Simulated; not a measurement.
Consider the ligand exchange at a B–C bond: `ClBC1CO1` + `C[SeH]` → `C[Se]BCl` + `C1CO1`.

Isolated molecules relaxed with PBE0-D4/def2-TZVP; ΔE leaves out vibrations. CCSD(T)/CBS is the MP2 limit (def2-TZVPP, def2-QZVPP) plus CCSD(T) − MP2 in def2-TZVPP, frozen cores. Functionals use def2-TZVPP. B3LYP here is the variant with VWN-RPA as its local correlation; programs differ in this. HSE06 is defined as in plane-wave codes. For Se outer-core shells are correlated without core-valence functions, which leaves a few kJ/mol of doubt a bond. Scalar relativity is left out up to krypton. Each species was taken in one conformer, which may not be the lowest.

```tsv
level	ΔE (kJ/mol)	difference from CCSD(T)/CBS
r2SCAN-D4	-70.1	1.1
r2SCAN0-D4	-69.5	1.7
HSE06-D4	-70.7	0.5
r2SCAN	-70.2	1.0
B3LYP	-66.5	4.7
HSE06	-70.8	0.4
BHLYP	-64.2	7.0
RPA@PBE/def2-TZVPP	-68.7	2.5
HF/def2-TZVPP	-60.6	10.6
MP2/def2-QZVPP	-74.6	-3.4
CCSD(T)/CBS	-71.2	0
```

Largest T1 diagnostic among the species: 0.012.

Leaving LDA and LC-ωPBE aside and taking each functional with its dispersion term where it has one, the values, not all of them listed here, spread over 8.9 kJ/mol, from PBE-D4 to CAM-B3LYP-D4. LDA lies +3.2 kJ/mol from PBE without D4. From BLYP to BHLYP (50 % exact exchange), in def2-TZVPP and without D4, ΔE moves by +3.1 kJ/mol. At CCSD(T), def2-SVP lies +6.5 kJ/mol from the extrapolated value and def2-TZVPP +1.9 kJ/mol.

CCSD(T)/CBS has its own doubt, a few kJ/mol and more with outer-core shells, so smaller differences from it don't rank the levels.

Wall-clock times of runs on species here (6 to 9 atoms): PBE-D4/def2-TZVPP single point (4 runs), 1 to 3.9 s each; B3LYP-D4/def2-TZVPP single point (4 runs), 1.9 to 7.5 s each; r2SCAN-D4/def2-TZVPP single point (4 runs), 1.4 to 8 s each; PBE0-D4/def2-TZVP vibrational analysis (4 runs), 15 s to 3.1 min each. They ran on 2 to 4 threads of Arm Neoverse V1 (where recorded). Some hosts were shared, and the program was a development build.
